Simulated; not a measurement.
The numbers below are computed, except where a source is named.
Ta III, 71 electrons, occupied as [Xe] 4f14 5d3. Level of theory: Dirac Kohn-Sham, PBE, spin-unpolarised, spherical densities, point nucleus; open shells are shared between the two j in proportion to 2j + 1 (a radial shooting solver on a logarithmic mesh with Libxc functionals).

Normalised radial functions P(r) = r R(r) (large component), r in bohr:

r	4f5/2	4f7/2
0.001921	0.0000	0.0000
0.002583	0.0000	0.0000
0.003445	0.0000	0.0000
0.004632	0.0000	0.0000
0.006178	0.0000	0.0000
0.008306	0.0000	0.0000
0.01108	0.0001	0.0001
0.0149	0.0004	0.0003
0.02003	0.0010	0.0009
0.02671	0.0028	0.0025
0.03591	0.0076	0.0069
0.0479	0.0193	0.0179
0.06439	0.0478	0.0449
0.08589	0.1079	0.1025
0.1155	0.2281	0.2190
0.1552	0.4330	0.4191
0.2071	0.7128	0.6948
0.2784	1.0241	1.0049
0.3713	1.2370	1.2215
0.4992	1.2525	1.2455
0.6658	1.0648	1.0673
0.8952	0.7600	0.7696
1.204	0.4565	0.4685
1.605	0.2314	0.2418
2.158	0.0922	0.0987
2.879	0.0286	0.0316
3.87	0.0058	0.0068
5.162	0.0007	0.0009
6.94	0.0000	0.0001

4f5/2: eigenvalue -41.287 eV, 0 radial nodes, <r> = 0.634 bohr, 90 % of the charge inside 1.06 bohr. 4f7/2: eigenvalue -39.305 eV, 0 radial nodes, <r> = 0.645 bohr, 90 % of the charge inside 1.08 bohr.

Timing: the run behind this took 0.26 s on one thread (processor not recorded).
